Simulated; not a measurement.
Task: All-electron atom: Bh+ in [Rn] 5f14 6d4 7s2. Calculated with a radial shooting solver on a logarithmic mesh with Libxc functionals: scalar-relativistic Kohn-Sham, PBE, spin-polarised, spherical densities, finite nucleus; open shells are filled with parallel spins first (spin-orbit coupling, left out, can overturn this in heavy ions); Fermi nuclear charge, rms radius 5.97 fm (estimated from 0.836 A^(1/3) + 0.57 fm). Some entries of the table are withheld. Estimate them.

orbital,occ.,eigenvalue (hartree),<r> (bohr),<r^2> (bohr^2)
1s down,1,-6242.733,0.01069,0.0001649
1s up,1,-6242.732,0.01069,0.0001649
2s up,1,-1243.090,0.04483,0.002412
2s down,1,-1243.087,0.04483,0.002412
2p up,3,-963.5743,0.04412,0.002397
2p down,3,-963.5711,0.04412,0.002397
3s up,1,-328.8802,0.1165,0.01559
3s down,1,-328.8791,0.1165,0.01559
3p up,3,-253.7385,0.1247,0.01808
3p down,3,-253.7374,0.1247,0.01808
3d up,5,-203.5090,0.1146,0.01533
3d down,5,-203.5067,0.1146,0.01533
4s up,1,-91.49930,0.2489,0.06995
4s down,1,-91.49651,0.2489,0.06995
4p up,3,-67.12932,0.2757,0.08629
4p down,3,-67.12683,0.2757,0.08629
4d up,5,-47.98989,0.2847,0.09306
4d down,5,-47.98687,0.2847,0.09306
4f up,7,-29.54058,0.2720,0.08546
4f down,7,-29.53774,0.2720,0.08546
5s up,1,-22.68508,0.4966,0.2757
5s down,1,-22.67812,0.4966,0.2757
5p up,3,-14.69932,0.5696,0.3641
5p down,3,-14.69346,0.5697,0.3641
5d up,5,-7.90446,0.6491,0.4777
5d down,5,-7.89881,0.6489,0.4772
6s up,1,-3.94320,1.054,1.240
6s down,1,-3.90964,1.049,1.226
6p up,3,-1.97833,1.331,1.989
6p down,3,-1.91217,1.320,1.956
5f up,7,-1.68362,0.8323,0.8184
5f down,7,-1.66748,0.8264,0.8047
7s up,1,-0.57693,(1),7.902
6d up,4,-0.51145,(2),4.779
7s down,1,-0.50489,(3),8.523
6d down,0,-0.42419,(4),5.087
7p up,0,-0.27178,3.797,16.27
7p down,0,-0.23561,4.048,18.54

Result: 
(1) 7s up <r> (bohr): 2.655
(2) 6d up <r> (bohr): 2.031
(3) 7s down <r> (bohr): 2.752
(4) 6d down <r> (bohr): 2.081

The calculation behind this took 0.59 s of wall time on one thread (processor not recorded).
